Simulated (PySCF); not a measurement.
Ligands exchanged one at a time, Ge OCH3-SH. Isolated molecules, 0 K electronic values unless said otherwise. One relaxed conformer stands for each flexible species; it need not be the lowest. Strings in code marks are SMILES. All members: neutral, multiplicity 1. Level: B3LYP-D3(BJ)/def2-TZVP // PBE0-D4/def2-SVP (PySCF), beside PBE-D3(BJ)/def2-TZVP // PBE0-D4/def2-SVP (PySCF) at the same geometries. B3LYP has the VWN-RPA correlation part, as in Gaussian.  Orbital energies are measured against the vacuum level.

| species | LUMO, PBE (eV) | LUMO, B3LYP-D3(BJ) (eV) |
|---|---|---|
| `[SH][Ge]([SH])([SH])[SH]` | -2.30 | -1.65 |
| `C[O][Ge]([SH])([SH])[SH]` | -2.00 | -1.33 |
| `C[O][Ge]([SH])([SH])[O]C` | -1.54 | -0.84 |
| `C[O][Ge]([SH])([O]C)[O]C` | -1.13 | withheld |
| `C[O][Ge]([O]C)([O]C)[O]C` | -0.83 | -0.06 |

Problem. Fit y = a + b·x, y being the LUMO at the first level, to the 4 complete rows by least squares, with x = the PBE value in eV. Give a, b and the rms residual, and predict the withheld value.

Solution. Means of the 4 rows: x̄ = -1.6675, ȳ = -0.97 eV. Σ(x − x̄)² = 1.2283 and Σ(x − x̄)(y − ȳ) = 1.3285, so b = 1.082 and a = ȳ − b·x̄ = 0.834 eV. The rms residual is 0.005 eV. At x = -1.13 the line gives -0.39 eV. The run for `C[O][Ge]([SH])([O]C)[O]C` gave -0.38 eV, so the line is off by 0.01 eV, within twice the rms residual.

Codes: PySCF.
